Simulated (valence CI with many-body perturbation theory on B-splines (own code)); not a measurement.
The numbers below are computed, except where a source is named.
# Run record, Ac8+

The program does CI of the valence electrons with many-body perturbation theory for a frozen closed Dirac-Fock core.

Command, and the settings that its task file holds:

```sh
python run_cv.py task.json out
```

```
atom Ac  Z=89  mass_number=227  rms_radius_fm=5.6697
core [Xe] 4f14 5d10
valence 6s3
avg = 1
basis = S
breit = 1
cap = 10000
capref = 1200
cscale = 1
de = 0.0
dress = 0
eps = 2e-08
extrap = 1
h = 0.27
hh = 1
l2 = 3
lcore = 6
maxit = 60
n2 = 5
natural = 1
nlev = 20
nno = [2, 2, 3, 3, 2]
nroot = 26
nsp = [3, 3, 2, 2, 0]
pt2 = 1
qed = 1
rpa = 1
s1 = 1
s2 = 1
s3 = 1
screen = 1
tol = 2e-05
whole = 1
```

**Question.** What became of the run, and why?

**Answer.** It gave no result: a shell was given more electrons than it holds. The program said: "a valence shell holds more than 4l+2 electrons".
